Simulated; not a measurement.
An input meant for n-GeGeGeGeSiH12 (SiGe₄H₁₂) (charge 0, singlet; atoms displaced at random, 0.08 Å in each coordinate).

```yaml
crystal:
  periodic: [false, false, false]
  atoms:
    - {symbol: Ge, position_ang: [-0.340077, 2.554585, -0.394277]}
    - {symbol: Ge, position_ang: [0.935891, 0.992177, -1.522718]}
    - {symbol: Ge, position_ang: [-0.280862, -1.163253, -1.600308]}
    - {symbol: Ge, position_ang: [0.236564, -2.150349, 0.439453]}
    - {symbol: Si, position_ang: [-0.268939, -0.770491, 2.366666]}
    - {symbol: H, position_ang: [0.424658, 3.825768, -0.088608]}
    - {symbol: H, position_ang: [-1.061049, 2.104707, 0.909564]}
    - {symbol: H, position_ang: [-1.405989, 3.132975, -1.466436]}
    - {symbol: H, position_ang: [1.391787, 1.434658, -2.793339]}
    - {symbol: H, position_ang: [2.300146, 0.728518, -0.739038]}
    - {symbol: H, position_ang: [0.176229, -2.003661, -2.780675]}
    - {symbol: H, position_ang: [-1.803881, -0.954035, -1.699021]}
    - {symbol: H, position_ang: [-0.845973, -3.558106, 0.571582]}
    - {symbol: H, position_ang: [1.471729, -2.714366, 0.447258]}
    - {symbol: H, position_ang: [0.026851, -1.613250, 3.662825]}
    - {symbol: H, position_ang: [0.823431, 0.433224, 2.389712]}
    - {symbol: H, position_ang: [-1.646065, -0.434582, 2.402869]}
basis:
  gaussian: {orbitals: def2-SVP}
hamiltonian: {xc: {name: TPSS}}
scf: {lower_state_search: full}
output: {forces: true}
```

```sh
$ dft run in.yaml --threads 4 --pin off --events-out ev --progress --plain --max-ram 4787MiB
```

Shortened log:

```
Error: YAML parse error: error: line 23 column 19: hamiltonian.xc: no functional is named "TPSS"; the names, which are not case-sensitive, are SVWN5, SPW92, PBE, PBE0, PBEsol, revPBE, revPBE0, RPBE, rPW86-PBE, HSE06, wPBEh, LC-wPBE, HISS, HF, BLYP, B3LYP, B3LYP5, BHLYP, CAM-B3LYP, r2SCAN, r2SCANh, r2SCAN0, r2SCAN50, B97, wB97, wB97X, wB97X-V, B97M-V, wB97M-V, B2PLYP, B2GP-PLYP, PBE0-DH, PBE-QIDH
21 | basis:
22 |   gaussian: {orbitals: def2-SVP}
23 | hamiltonian: {xc: {name: TPSS}}
24 | scf: {lower_state_search: full}
25 | output: {forces: true}
```

Q: What is wrong with this run?

A: The method's name isn't one that the program takes here. The input was rejected before any iteration.

The run behind this (17 atoms in its input) lasted 0.05 s of wall time on 4 threads of Arm Neoverse V2. The host was shared, and the program was a development build.
